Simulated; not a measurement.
All-electron atom: Rh IV in [Ar] 3d10 4s2 4p5 4d6 5d1 (not the ground configuration).

All-electron calculation, scalar-relativistic Kohn-Sham, SCAN, spin-unpolarised, spherical densities, finite nucleus; meta-GGA in the generalised Kohn-Sham scheme; Fermi nuclear charge, rms radius 4.4945 fm. Program: a radial shooting solver on a logarithmic mesh with Libxc functionals.

Energy parts (eV):
part                       energy
total                 -130070.240
kinetic                134715.072
electron-nucleus      -311992.979
Hartree                 50950.483
exchange-correlation    -3742.817

Orbitals (lengths in bohr, moments of r in powers of bohr; r(max) is where P^2 peaks; r(90%) holds 90 % of the orbital's charge):
orbital  occ.  eigenvalue (eV)  r(90%)   r(max)     <r^2>
1s          2        -23136.07  0.0585  0.02118  0.001439
2s          2        -3411.123   0.219   0.1196   0.02371
2p          6        -3058.917   0.201  0.09580   0.01870
3s          2        -655.8271   0.574   0.3508    0.1736
3p          6        -538.8801   0.587   0.3443    0.1764
3d         10        -352.8426   0.587   0.2919    0.1636
4s          2        -131.1954    1.40   0.8788     1.055
4p          5         -97.3684    1.54   0.9357     1.254
4d          6         -47.8837    1.99    1.081     1.975
5d          1         -15.9882    5.38    3.450     15.82

The highest occupied level is 5d at -15.988 eV. Summed over all electrons, <r^2> = 39.25 bohr^2, which gives a Langevin (diamagnetic) susceptibility term of -31.1 x 10^-6 cm^3/mol. The electron density at the nucleus is 1.237e+05 e/bohr^3 (large components only). The density falls to 0.001 e/bohr^3 at r = 4.47 bohr.

Time and hardware: the run behind this took 0.14 s on one thread (processor not recorded).
